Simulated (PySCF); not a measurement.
Species: C4H10Ge.
Numbering: `[CH3:1][CH2:2]/[CH:3]=[CH:4]\[GeH3:5]` (hydrogens: H6, H7, H8 on C1; H9, H10 on C2; H11 on C3; H12 on C4; H13, H14, H15 on Ge5)

Computed with PySCF at PBE0/pcSseg-1 and B3LYP/def2-SVPD, non-relativistic, on one gas-phase PBE0-D3(BJ)/def2-SVP geometry that isn't relaxed in the solvent. The solvent is an IEF-PCM continuum (cavity from Bondi-type radii × 1.2). The model holds no explicit solvent molecules, cavitation or dispersion. Spin–orbit coupling is left out although an atom past zinc is present.

Gas phase at PBE0/pcSseg-1: HOMO -7.45 eV, LUMO -0.26 eV, dipole 1.03 D.

Question: What does the continuum do to the energy, the frontier levels and the dipole at PBE0/pcSseg-1 in dichloromethane and water?

Answer: 
| solvent | ε | E(solvent) − E(gas) (kcal/mol) | polarisation term (kcal/mol) | distortion of the solute (kcal/mol) | HOMO (eV) | LUMO (eV) | dipole (D) |
| --- | --- | --- | --- | --- | --- | --- | --- |
| dichloromethane | 8.93 | -1.11 | -1.20 | 0.09 | -7.42 | -0.21 | 1.28 |
| water | 78.36 | -1.33 | -1.45 | 0.12 | -7.42 | -0.22 | 1.33 |

The first energy column is the sum of the next two and covers electrostatics alone. From dichloromethane to water the lowering changes by a factor 1.20, Onsager's factor (ε − 1)/(2ε + 1) by 1.17 and ε itself by 8.8.

Question: Which radius a makes the point-dipole formula ΔE = −[(ε − 1)/(2ε + 1)]·μ²/a³ give the value in water, with the gas-phase dipole?

Answer: μ = 0.407 au and |ΔE| = 0.00212 Eh give a = 1.78 Å; the farthest nucleus lies 3.75 Å from the centroid of the nuclei, so such a sphere wouldn't even hold the nuclei. The formula assumes a rigid point dipole at the centre of a sphere.

Question: Which Mulliken charges (PBE0/pcSseg-1) respond most in dichloromethane (means over atoms taken as equivalent)?

Answer: 
```tsv
atoms	environment	gas (e)	solvent (e)	change
C4	alkene CH carbon	-0.436	-0.454	-0.018
H11	vinylic hydrogen	+0.111	+0.123	+0.012
H12	vinylic hydrogen	+0.116	+0.127	+0.011
C1	methyl carbon	-0.294	-0.304	-0.010
C3	alkene CH carbon	-0.128	-0.136	-0.008
H9/H10	methylene hydrogen	+0.139	+0.145	+0.006
H6/H7/H8	methyl hydrogen	+0.119	+0.123	+0.004
H13/H14/H15	Ge–H hydrogen	-0.009	-0.012	-0.003
```

Gas phase at B3LYP/def2-SVPD: HOMO -7.23 eV, LUMO -0.56 eV, dipole 1.05 D.

Question: What does the continuum do to the energy, the frontier levels and the dipole at B3LYP/def2-SVPD in dichloromethane?

Answer: 
```csv
solvent,ε,E(solvent) − E(gas) (kcal/mol),polarisation term (kcal/mol),distortion of the solute (kcal/mol),HOMO (eV),LUMO (eV),dipole (D)
dichloromethane,8.93,-1.00,-1.09,0.09,-7.16,-0.48,1.32
```

Question: How does the static polarisability (B3LYP/def2-SVPD, frozen core, with the continuum's full static response) change?

Answer: 
```tsv
medium	isotropic (au)	principal values (au)	⟨r²⟩ of the electrons (bohr²)
gas	84.1	68.8, 77.3, 106.1	1004.9
dichloromethane	110.0	92.1, 102.7, 135.0	1004.6
```

The isotropic value in dichloromethane is 1.31 times the gas-phase one; no cavity-field correction is applied. ⟨r²⟩ is taken about the centre of nuclear charge.

The run took 16 s of wall time on one thread, Arm Neoverse V1 (aarch64), shared host, and the process peaked at 1.1 GiB of memory. This is the whole shielding run at PBE0/pcSseg-1 in water, SCF included.

The values belong to the conformer `[CH3:1][CH2:2]/[CH:3]=[CH:4]\[GeH3:5]`: C1–C2–C3–C4 -123°.
